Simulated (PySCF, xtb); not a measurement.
In(H)(OH)2(NH3) (H6InNO2), SMILES N.[OH][InH][OH] (of its parts, which are bonded in the computed structure), neutral, multiplicity 1. Other conformers were not sampled.

Harmonic wavenumbers (cm⁻¹) from GFN2-xTB in xtb at its own minimum, in rising order: 64, 118, 125, 151, 176, 232, 282, 349, 409, 421, 432, 452, 509, 628, 660, 1164, 1462, 1491, 1680, 3373, 3377, 3413, 3696, 3699.

### Question
What does B3LYP-D3(BJ)/def2-SVP run with PySCF give at its own minimum? (An estimate is asked for; the answer gives what the named calculation found.)

### Answer
51, 106, 136, 183, 204, 227, 317, 430, 443, 551, 560, 569, 609, 762, 772, 1107, 1594, 1642, 1791, 3423, 3555, 3604, 3836, 3837. Paired by order, the mean absolute difference is 88 cm⁻¹ and the zero-point energies are 40.5 and 43.3 kcal/mol.
